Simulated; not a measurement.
Task: Np20+, 73 electrons, occupied as [Xe] 4f14 5d5 (the NIST ground configuration). Calculated with a radial shooting solver on a logarithmic mesh with Libxc functionals: scalar-relativistic Kohn-Sham, PBEsol, spin-polarised, spherical densities, finite nucleus; open shells are filled with parallel spins first (spin-orbit coupling, left out, can overturn this in heavy ions); Fermi nuclear charge, rms radius 5.7436 fm. Some entries of the table are withheld. Estimate them.

orbital  occ.  eigenvalue (eV)  <1/r> (bohr^-1)
1s up       1        -119424.8            124.9
1s down     1        -119424.7            124.9
2s up       1        -22781.49            29.47
2s down     1        -22780.16            29.47
2p up       3        -18947.66            24.49
2p down     3        -18946.50            24.49
3s up       1        -6094.542            10.86
3s down     1        -6093.902            10.86
3p up       3        -5032.275            9.461
3p down     3        -5031.587            9.461
3d up       5        -4123.261            8.769
3d down     5        -4122.224            8.769
4s up       1        -1876.379            4.756
4s down     1        -1875.140            4.755
4p up       3        -1528.097            4.178
4p down     3        -1526.902            4.178
4d up       5        -1182.439            3.781
4d down     5        -1181.021            3.782
4f up       7        -818.5941            3.448
4f down     7        -817.0668            3.452
5s up       1        -728.9662            2.220
5s down     1        -722.7568            2.232
5p up       3              (1)            1.958
5p down     3              (2)            1.966
5d up       5        -490.1768            1.721
5d down     0        -482.7369            1.723
6s up       0        -378.4709            1.225
6s down     0        -373.7261            1.213
6p up       0        -331.5419              (3)
6p down     0        -327.5823              (4)

Result: 
(1) 5p up eigenvalue (eV): -613.8022
(2) 5p down eigenvalue (eV): -606.7112
(3) 6p up <1/r> (bohr^-1): 1.102
(4) 6p down <1/r> (bohr^-1): 1.092

Timing: the run behind this took 0.26 s on one thread (processor not recorded).
